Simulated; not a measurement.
Consider the redistribution: `O=CBBr` + `FC([SiH3])[TeH]` → `O=CB[TeH]` + `FC([SiH3])Br`.

Calculated with an electronic-structure code (gas phase, PBE0-D4/def2-TZVP geometries, no zero-point term in ΔE). CBS: MP2 limit from def2 TZ/QZ plus the TZ coupled-cluster correction, frozen cores. DFT in def2-TZVPP. B3LYP here is the variant with VWN-RPA as its local correlation; programs differ in this. Elements past krypton have def2 core potentials. For Br, Te outer-core shells are correlated without core-valence functions, which leaves a few kJ/mol of doubt a bond. Scalar relativity is left out up to krypton. One conformer a species, not always the lowest.

`O=CBBr`:

```xyz
6

O     1.665   -0.293    0.541
C     0.603   -0.609    0.054
B    -0.421    0.553   -0.247
Br   -1.991    0.622    0.806
H     0.359   -1.683   -0.109
H    -0.216    1.410   -1.044
```

`FC([SiH3])[TeH]`:

Cartesian coordinates in Å:
```
F -1.360 0.559 -1.170
C -0.555 0.364 -0.061
Si 1.195 -0.159 -0.570
Te -1.367 -1.129 1.259
H -0.544 1.291 0.519
H 2.097 0.057 0.588
H 1.638 0.657 -1.729
H 1.185 -1.597 -0.945
H -2.289 -0.042 2.109
```

`O=CB[TeH]`:

Z-matrix (Å, degrees):
```
C
B 1 1.574
O 1 1.209 2 123.5
H 1 1.119 2 117.2 3 179.3
Te 2 2.097 1 121.3 3 78.6
H 2 1.192 1 121.7 3 -103.4
H 5 1.660 2 95.3 1 -1.5
```

`FC([SiH3])Br`:

Cartesian coordinates in Å:
```
F 0.221 0.415 1.875
C -0.177 0.695 0.599
Si 0.375 -0.662 -0.617
Br -2.126 0.812 0.542
H 0.166 1.699 0.345
H 1.855 -0.775 -0.552
H -0.048 -0.248 -1.976
H -0.265 -1.935 -0.216
```

Q: Is it downhill or uphill in electronic energy at CCSD(T)/CBS, and by how much? (Best estimate.)

A: the program gave: Uphill: ΔE = +22.7 kJ/mol.

Q: What do these levels give: r2SCAN-D4, B3LYP, HF/def2-QZVPP, MP2/def2-QZVPP, SCS-MP2/def2-QZVPP, HF/CBS(def2)? (Best estimate.)

A: The calculation gave: r2SCAN-D4 15.0, B3LYP 17.7, HF/def2-QZVPP 24.1, MP2/def2-QZVPP 23.4, SCS-MP2/def2-QZVPP 24.3, HF/CBS(def2) 24.2 kJ/mol.

Largest T1 diagnostic among the species: 0.017.

Wall times of runs on species here (6 to 9 atoms): PBE0-D4/def2-TZVPP single point (4 runs), 2.6 to 8.5 s each; r2SCAN-D4/def2-TZVPP single point (4 runs), 4 to 12 s each; MP2/def2-QZVPP single point (4 runs), 16 to 52 s each; PBE0-D4/def2-TZVP relaxation (4 runs), 22 s to 5.3 min each; PBE0-D4/def2-TZVP vibrational analysis (3 runs), 2.8 to 4.5 min each; CCSD(T)/def2-TZVPP single point (4 runs), 94 s to 3.5 min each. They ran on 2 to 4 threads of various AMD EPYC and Arm Neoverse processors. The hosts were shared, so the times are rough. The program was a development build.
